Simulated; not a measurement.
Reactions of `CC[CH2][GeH3]`.

Computed with an electronic-structure code on PBE0-D4/def2-TZVP structures; ΔE is electronic, products minus reactants. CCSD(T)/CBS adds triple-zeta CCSD(T) − MP2 to the extrapolated MP2 energy (def2 sets, frozen cores). This one scheme is used for every species. Double bonds are as drawn, so ΔE can hold a change between cis and trans. Functionals use def2-TZVPP. def2 core potentials past Kr. For Ge, Se, Sn outer-core shells are correlated without core-valence functions, which leaves a few kJ/mol of doubt a bond. Scalar relativity is left out up to krypton. Each species was taken in one conformer, which may not be the lowest.

| reaction | ωB97X-V (eV) |
| --- | --- |
| `CC[CH2][GeH3]` + `C/N=C/O` → `C/N=C/OC` + `C[CH2][GeH3]` | 0.42 |
| `CC[CH2][GeH3]` + H₂ → `C[CH2][GeH3]` + CH₄ | -0.70 |
| `CC[CH2][GeH3]` + `FC1O[SiH2]1` → `F[C]1([GeH3])O[SiH2]1` + propane | 0.02 |
| `CC[CH2][GeH3]` + `[OH][SnH]([OH])[Cl]` → `C[O][SnH]([OH])[Cl]` + `C[CH2][GeH3]` | 0.59 |
| `CC[CH2][GeH3]` + `OCF` → `CCOCF` + `[CH3][GeH3]` | 0.16 |
| `CC[CH2][GeH3]` + `CCCO` → `CCCOCCC` + GeH₄ | 0.46 |
| `CC[CH2][GeH3]` + `C[SeH]` → `CC[Se]C` + `[CH3][GeH3]` | -0.09 |
| `CC[CH2][GeH3]` → `C[CH](C)[GeH3]` | 0.03 |
| `CC[CH2][GeH3]` + HCl → `CCCCl` + GeH₄ | 0.32 |
| `CC[CH2][GeH3]` + `BNC=C` → `B[N]([GeH3])C=C` + propane | -0.16 |

Task: Give the CCSD(T)/CBS values in the same order. (Best estimate.)

Result: The calculation gave: 0.48, -0.68, 0.04, 0.64, 0.24, 0.57, -0.10, 0.02, 0.41, -0.18 eV.

Largest T1 diagnostic: 0.015, for `FC1O[SiH2]1`.

Wall times of runs on species here (2 to 21 atoms): PBE0-D4/def2-TZVPP single point (24 runs), 0.05 to 10 s each on 2 to 4 threads, plus one NVIDIA H100 GPU for 2 of the runs; PBE0-D4/def2-TZVP vibrational analysis (21 runs), 0.15 s to 12 min each on 2 to 4 threads. They ran on various AMD EPYC, Arm Neoverse and Intel Xeon processors (where recorded). Some hosts and some GPUs were shared, so the times are rough. The program was a development build.
